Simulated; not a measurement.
Problem. Species: Ac V. Configuration: [Hg] 6p5. All-electron calculation, Dirac Kohn-Sham, SOGGA, spin-unpolarised, spherical densities, point nucleus; open shells fill j = l - 1/2 first. Program: a radial shooting solver on a logarithmic mesh with Libxc functionals. Some entries of the table are withheld. Estimate them.

| orbital | occ. | eigenvalue (Ry) | r(max) (bohr) |
|---|---|---|---|
| 1s1/2 | 2 | -7856.359 | 0.008603 |
| 2s1/2 | 2 | -1450.866 | 0.05101 |
| 2p1/2 | 2 | -1397.400 | 0.03672 |
| 2p3/2 | 4 | -1158.546 | 0.04527 |
| 3s1/2 | 2 | -363.6207 | 0.1438 |
| 3p1/2 | 2 | -339.3998 | 0.1334 |
| 3p3/2 | 4 | -284.8603 | 0.1505 |
| 3d3/2 | 4 | -246.1242 | (1) |
| 3d5/2 | 6 | -234.8756 | (2) |
| 4s1/2 | 2 | -92.23019 | 0.3209 |
| 4p1/2 | 2 | -81.44735 | 0.3172 |
| 4p3/2 | 4 | -67.46893 | 0.3508 |
| 4d3/2 | 4 | -50.18277 | 0.3393 |
| 4d5/2 | 6 | -47.59249 | 0.3492 |
| 4f5/2 | 6 | -24.93308 | 0.2998 |
| 4f7/2 | 8 | -24.28061 | 0.3042 |
| 5s1/2 | 2 | -21.77470 | 0.6747 |
| 5p1/2 | 2 | -17.71668 | (3) |
| 5p3/2 | 4 | -14.57085 | (4) |
| 5d3/2 | 4 | (5) | (6) |
| 5d5/2 | 6 | (7) | (8) |
| 6s1/2 | 2 | -5.41815 | 1.454 |
| 6p1/2 | 2 | -4.24794 | 1.590 |
| 6p3/2 | 3 | -3.69257 | 1.765 |

Solution. 
(1) 3d3/2 r(max) (bohr): 0.1160
(2) 3d5/2 r(max) (bohr): 0.1206
(3) 5p1/2 r(max) (bohr): 0.6975
(4) 5p3/2 r(max) (bohr): 0.7698
(5) 5d3/2 eigenvalue (Ry): -8.66386
(6) 5d3/2 r(max) (bohr): 0.8435
(7) 5d5/2 eigenvalue (Ry): -8.20720
(8) 5d5/2 r(max) (bohr): 0.8680

Run time: the run behind this took 0.25 s (wall time) on one thread (processor not recorded).
